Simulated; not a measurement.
Reactions of B2H6Si, SMILES `BB[SiH3]`.

Calculated with an electronic-structure code (gas phase, PBE0-D4/def2-TZVP geometries, no zero-point term in ΔE). CCSD(T)/CBS is the MP2 limit (def2-TZVPP, def2-QZVPP) plus CCSD(T) − MP2 in def2-TZVPP, frozen cores. This one scheme is used for every species. For Br outer-core shells are correlated without core-valence functions, which leaves a few kJ/mol of doubt a bond. Scalar relativity is left out up to krypton. Each species was taken in one conformer, which may not be the lowest. Close contacts that the SMILES don't draw, and that count in the energies: H···B 1.34 Å in `BB[SiH2]O`; Cl···B 2.18 Å in `B[SiH](N)Cl`.

| reaction | CCSD/CBS(def2) (kcal/mol) | CCSD(T)/CBS(def2) (kcal/mol) |
| --- | --- | --- |
| `BB[SiH3]` + `N=C=CN` → `N=C=CNB[SiH3]` + BH₃ | -34.0 | -34.7 |
| `BB[SiH3]` + `CC(C)CCl` → `BBC` + `CC([SiH3])CCl` | -7.0 | -7.0 |
| `BB[SiH3]` + `CO[Si](N)(O)[SiH3]` → `OBB[SiH3]` + `CO[SiH](N)[SiH3]` | -0.2 | -0.4 |
| `BB[SiH3]` + `C[SiH](F)Br` → `C[SiH](F)B[SiH3]` + `BBr` | 11.1 | 10.8 |
| `BB[SiH3]` + `C[SiH2]SSC` → `BB[SiH2]C` + `CSS[SiH3]` | 2.5 | 2.6 |
| `BB[SiH3]` + `BNC` → `BN(C)[SiH3]` + `BB` | -9.6 | -9.3 |
| `BB[SiH3]` + `C[SiH](F)N[SiH2]O` → `BB[SiH2]O` + `C[SiH](F)N[SiH3]` | 5.4 | 2.5 |
| `BB[SiH3]` → `BB` + `[SiH2]` | 54.2 | 55.6 |
| `BB[SiH3]` + `CO[SiH](N)Cl` → `B[SiH](N)Cl` + `COB[SiH3]` | 2.9 | 0.7 |
| `BB[SiH3]` + `BBCC` → `CCBB[SiH3]` + `BB` | 0.3 | 0.3 |

Largest T1 diagnostic: 0.016, for `N=C=CNB[SiH3]`.

Wall-clock times of runs on species here: PBE0-D4/def2-TZVP vibrational analysis (21 runs), 0.9 s to 5 min each. They ran on 2 to 4 threads of various AMD EPYC, Arm Neoverse and Intel Xeon processors (where recorded), plus one NVIDIA H100 GPU for one of the runs. Some shared hosts and GPUs; development build.
